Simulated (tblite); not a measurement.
Isomers of C5H16O2Si2. Computed values, GFN2-xTB/tblite, gas phase, harmonic and unscaled. Errors from tens to a few hundred cm⁻¹ against measured bands are possible. Modes of hydrogen on silicon can be 10 to 20 % off. One conformer each.

Electronic energies: GFN2-xTB at the same geometries; isomer energies are rough at this level and their order can be wrong.

```json
{"SMILES": "CC[C@](CO)(O[SiH3])[SiH2]C", "electronic energy, lowest = 0 (kcal/mol)": "70.7"}
{"SMILES": "CC[C@](C)(C[SiH2]O)O[SiH3]", "electronic energy, lowest = 0 (kcal/mol)": "22.8"}
{"SMILES": "C[SiH2]O[Si@@H](C)OC(C)C", "electronic energy, lowest = 0 (kcal/mol)": "0.0"}
```

**Question.** How do GFN2-xTB zero-point energies change the relative energies?

**Answer.** 
```
                    SMILES  ZPE (kcal/mol)  of it from modes above 1550 cm⁻¹  electronic (kcal/mol)  with ZPE, lowest = 0 (kcal/mol)  lowest mode (cm⁻¹)  rings
  C[SiH2]O[Si@@H](C)OC(C)C           125.5                              65.9                    0.0                              0.0                 11i      0
CC[C@](C)(C[SiH2]O)O[SiH3]           123.8                              64.3                   22.8                             21.1                  32      0
CC[C@](CO)(O[SiH3])[SiH2]C           122.9                              64.0                   70.7                             68.1                  32      0
```

The zero-point energies span 2.6 kcal/mol, from `CC[C@](CO)(O[SiH3])[SiH2]C` to `C[SiH2]O[Si@@H](C)OC(C)C`. Slightly imaginary modes are left out of the zero-point energy: `C[SiH2]O[Si@@H](C)OC(C)C` 11.1i cm⁻¹. The order is unchanged.

Run times: 3 timed runs behind this (GFN2-xTB harmonic vibrations; inputs of 25 atoms) took 2.4 to 5 s of wall time each, on one thread of Arm Neoverse N1 or Intel Xeon at 2.5 GHz. The hosts were shared, so the times are rough.
